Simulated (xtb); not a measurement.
CH7ClOSi3, SMILES O[C@H]1[SiH2][Si@@H](Cl)[SiH2]1. All values are semi-empirical tight-binding results from xtb (GFN2-xTB unless named), good for trends rather than for accurate numbers. The structure is a stationary point at GFN2-xTB. The structure was generated by enumeration; whether it is a known compound was not checked. Other conformers were not sampled.

Optimised geometry:

Bonded distances (Å): O1–C2 1.442, O1–H7 0.962, C2–Si3 1.945, C2–Si6 1.949, C2–H8 1.096, Si3–Si4 2.352, Si3–H9 1.471, Si3–H10 1.461, Si4–Cl5 2.043, Si4–Si6 2.349, Si4–H11 1.472, Si6–H12 1.469, Si6–H13 1.469. Angles (°): C2–O1–H7 109.2, O1–C2–Si3 102.4, O1–C2–Si6 108.0, O1–C2–H8 108.8, Si3–C2–Si6 104.1, Si3–C2–H8 115.7, Si6–C2–H8 116.6, C2–Si3–Si4 86.2, C2–Si3–H9 110.5, C2–Si3–H10 110.1, Si4–Si3–H9 113.6, Si4–Si3–H10 125.9, H9–Si3–H10 107.9, Si3–Si4–Cl5 119.2, Si3–Si4–Si6 81.5, Si3–Si4–H11 118.9, Cl5–Si4–Si6 118.1, Cl5–Si4–H11 102.4, Si6–Si4–H11 117.1, C2–Si6–Si4 86.3, C2–Si6–H12 108.8, C2–Si6–H13 110.6, Si4–Si6–H12 125.5, Si4–Si6–H13 116.8, H12–Si6–H13 106.3.

* **orbital gap**: 3.41 eV
* **dipole moment**: 1.89 D
* **zero-point energy**: 45.1 kcal/mol
* **G − E(el) at 298.15 K (modified RRHO)**: 22.9 kcal/mol
* **static polarisability (D4 model)**: 109.8 bohr³
* **solvation energy, GFN2-xTB/ALPB(water)**: -3.7 kcal/mol
* **solvation energy, GFN2-xTB/ALPB(ch2cl2)**: -5.4 kcal/mol

Task: Give the atomic charges and the Wiberg bond orders between heavy atoms. (The exact figures need the calculation; the answer reports its results.)

Result: charges (e) O1 -0.47, C2 -0.12, Si3 0.39, Si4 0.35, Cl5 -0.30, Si6 0.37, H7 0.27, H8 -0.02, H9 -0.11, H10 -0.07, H11 -0.09, H12 -0.09, H13 -0.11. Bond orders O1–C2 0.99, C2–Si3 0.86, Si3–Si4 0.83, Si4–Cl5 1.05, C2–Si6 0.87, Si4–Si6 0.83.
